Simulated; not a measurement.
Reaction (ligand exchange at a Ge–O bond): `[CH3][GeH]([OH])[Cl]` + NH₃ → `[CH3][GeH]([NH2])[Cl]` + H₂O

Gas-phase electronic energies from the program, PBE0-D4/def2-TZVP geometries. CCSD(T)/CBS is the MP2 limit (def2-TZVPP, def2-QZVPP) plus CCSD(T) − MP2 in def2-TZVPP, frozen cores. This one scheme is used for every species. Functionals use def2-TZVPP. B3LYP here is the variant with VWN-RPA as its local correlation; programs differ in this. HSE06 is defined as in plane-wave codes. For Ge outer-core shells are correlated without core-valence functions, which leaves a few kJ/mol of doubt a bond. Scalar relativity is left out up to krypton. Each species was taken in one conformer, which may not be the lowest.

```json
{"level": "revPBE-D4", "ΔE (kJ/mol)": "18.5", "difference from CCSD(T)/CBS": "1.2"}
{"level": "BLYP-D4", "ΔE (kJ/mol)": "22.5", "difference from CCSD(T)/CBS": "5.2"}
{"level": "r2SCAN-D4", "ΔE (kJ/mol)": "23.0", "difference from CCSD(T)/CBS": "5.7"}
{"level": "PBE0-D4", "ΔE (kJ/mol)": "18.1", "difference from CCSD(T)/CBS": "0.8"}
{"level": "B3LYP-D4", "ΔE (kJ/mol)": "21.4", "difference from CCSD(T)/CBS": "4.1"}
{"level": "r2SCANh-D4", "ΔE (kJ/mol)": "22.0", "difference from CCSD(T)/CBS": "4.7"}
{"level": "r2SCAN0-D4", "ΔE (kJ/mol)": "20.7", "difference from CCSD(T)/CBS": "3.4"}
{"level": "HSE06-D4", "ΔE (kJ/mol)": "18.1", "difference from CCSD(T)/CBS": "0.8"}
{"level": "BHLYP-D4", "ΔE (kJ/mol)": "21.5", "difference from CCSD(T)/CBS": "4.2"}
{"level": "CAM-B3LYP-D4", "ΔE (kJ/mol)": "22.4", "difference from CCSD(T)/CBS": "5.1"}
{"level": "ωB97X-V", "ΔE (kJ/mol)": "22.1", "difference from CCSD(T)/CBS": "4.8"}
{"level": "ωB97M-V", "ΔE (kJ/mol)": "21.0", "difference from CCSD(T)/CBS": "3.7"}
{"level": "B2PLYP", "ΔE (kJ/mol)": "23.1", "difference from CCSD(T)/CBS": "5.8"}
{"level": "PBE-QIDH", "ΔE (kJ/mol)": "18.8", "difference from CCSD(T)/CBS": "1.5"}
{"level": "PBE", "ΔE (kJ/mol)": "21.6", "difference from CCSD(T)/CBS": "4.3"}
{"level": "revPBE", "ΔE (kJ/mol)": "22.7", "difference from CCSD(T)/CBS": "5.4"}
{"level": "BLYP", "ΔE (kJ/mol)": "26.3", "difference from CCSD(T)/CBS": "9.0"}
{"level": "r2SCAN", "ΔE (kJ/mol)": "23.6", "difference from CCSD(T)/CBS": "6.3"}
{"level": "PBE0", "ΔE (kJ/mol)": "19.8", "difference from CCSD(T)/CBS": "2.5"}
{"level": "r2SCANh", "ΔE (kJ/mol)": "22.6", "difference from CCSD(T)/CBS": "5.3"}
{"level": "r2SCAN0", "ΔE (kJ/mol)": "21.3", "difference from CCSD(T)/CBS": "4.0"}
{"level": "HSE06", "ΔE (kJ/mol)": "19.7", "difference from CCSD(T)/CBS": "2.4"}
{"level": "BHLYP", "ΔE (kJ/mol)": "23.9", "difference from CCSD(T)/CBS": "6.6"}
{"level": "CAM-B3LYP", "ΔE (kJ/mol)": "24.1", "difference from CCSD(T)/CBS": "6.8"}
{"level": "LC-ωPBE", "ΔE (kJ/mol)": "20.3", "difference from CCSD(T)/CBS": "3.0"}
{"level": "RPA@PBE/def2-TZVPP", "ΔE (kJ/mol)": "20.3", "difference from CCSD(T)/CBS": "3.0"}
{"level": "HF/def2-SVP", "ΔE (kJ/mol)": "22.8", "difference from CCSD(T)/CBS": "5.5"}
{"level": "MP2/def2-SVP", "ΔE (kJ/mol)": "22.3", "difference from CCSD(T)/CBS": "5.0"}
{"level": "CCSD/def2-SVP", "ΔE (kJ/mol)": "22.4", "difference from CCSD(T)/CBS": "5.1"}
{"level": "HF/def2-TZVPP", "ΔE (kJ/mol)": "25.8", "difference from CCSD(T)/CBS": "8.5"}
{"level": "MP2/def2-TZVPP", "ΔE (kJ/mol)": "18.3", "difference from CCSD(T)/CBS": "1.0"}
{"level": "SCS-MP2/def2-TZVPP", "ΔE (kJ/mol)": "20.9", "difference from CCSD(T)/CBS": "3.6"}
{"level": "CCSD/def2-TZVPP", "ΔE (kJ/mol)": "19.7", "difference from CCSD(T)/CBS": "2.4"}
{"level": "CCSD(T)/def2-TZVPP", "ΔE (kJ/mol)": "19.5", "difference from CCSD(T)/CBS": "2.2"}
{"level": "HF/def2-QZVPP", "ΔE (kJ/mol)": "26.2", "difference from CCSD(T)/CBS": "8.9"}
{"level": "MP2/def2-QZVPP", "ΔE (kJ/mol)": "17.2", "difference from CCSD(T)/CBS": "-0.1"}
{"level": "SCS-MP2/def2-QZVPP", "ΔE (kJ/mol)": "19.9", "difference from CCSD(T)/CBS": "2.6"}
{"level": "HF/CBS(def2)", "ΔE (kJ/mol)": "26.3", "difference from CCSD(T)/CBS": "9.0"}
{"level": "MP2/CBS(def2)", "ΔE (kJ/mol)": "16.1", "difference from CCSD(T)/CBS": "-1.2"}
{"level": "CCSD/CBS(def2)", "ΔE (kJ/mol)": "17.5", "difference from CCSD(T)/CBS": "0.2"}
{"level": "CCSD(T)/CBS", "ΔE (kJ/mol)": "17.3", "difference from CCSD(T)/CBS": "0"}
```

Largest T1 diagnostic among the species: 0.010.

Leaving LDA and LC-ωPBE aside and taking each functional with its dispersion term where it has one, the values, not all of them listed here, spread over 8.8 kJ/mol, from PBE0-D4 to B97M-V. LDA lies −4.1 kJ/mol from PBE without D4. In def2-TZVPP, CCSD(T) changes the Hartree–Fock value by −6.3 kJ/mol (the triples alone add −0.2 kJ/mol) and MP2 changes it by −7.5 kJ/mol. At CCSD(T), def2-SVP lies +5.3 kJ/mol from the extrapolated value and def2-TZVPP +2.2 kJ/mol.

CCSD(T)/CBS has its own doubt, a few kJ/mol and more with outer-core shells, so smaller differences from it don't rank the levels.

Wall times of runs on species here (3 to 10 atoms): BLYP-D4/def2-TZVPP single point (4 runs), 0.2 to 2.3 s each on 2 to 4 threads; CAM-B3LYP-D4/def2-TZVPP single point (4 runs), 0.25 to 4.1 s each on 2 to 4 threads; CCSD(T)/def2-SVP single point (4 runs), 0.15 to 6.5 s each on 2 to 4 threads; r2SCAN-D4/def2-TZVPP single point (4 runs), 0.45 to 6 s each on 2 to 4 threads; CCSD(T)/def2-QZVPP single point (2 runs), 1.4 to 10 s each on 2 threads; CCSD(T)/def2-TZVPP single point (4 runs), 0.3 s to 3 min each on 2 to 4 threads. They ran on various AMD EPYC and Arm Neoverse processors (where recorded). Some hosts were shared, so the times are rough. The program was a development build.
